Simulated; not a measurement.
Reactions of C3H7FN2 (`N=C(CN)CF`).

Calculated with an electronic-structure code (gas phase, PBE0-D4/def2-TZVP geometries, no zero-point term in ΔE). CCSD(T)/CBS adds triple-zeta CCSD(T) − MP2 to the extrapolated MP2 energy (def2 sets, frozen cores). This one scheme is used for every species. One conformer a species, not always the lowest.

Problem. Order these by ΔE at CCSD(T)/CBS, lowest first. (Best estimate.)
A. `N=C(CN)CF` + `N[SiH3]` → `NCN[SiH3]` + `N=CCF`
B. `N=C(CN)CF` + `NCN` → `NCNCN` + `N=CCF`
C. `N=C(CN)CF` + CH₄ → `CC(=N)CF` + CH₃NH₂
D. `N=C(CN)CF` + `OC(F)[SiH3]` → `FCOC(F)[SiH3]` + `N=CCN`

Solution. C (+0.14 eV), D (+0.24 eV), B (+0.38 eV), A (+0.46 eV).

Largest T1 diagnostic: 0.012, for `FCOC(F)[SiH3]`.

Wall times of runs on species here: PBE0-D4/def2-TZVP vibrational analysis (9 runs), 1.7 s to 3.4 min each. They ran on 2 to 4 threads of Arm Neoverse V1 or Arm Neoverse V2 (where recorded). Some shared hosts; development build.
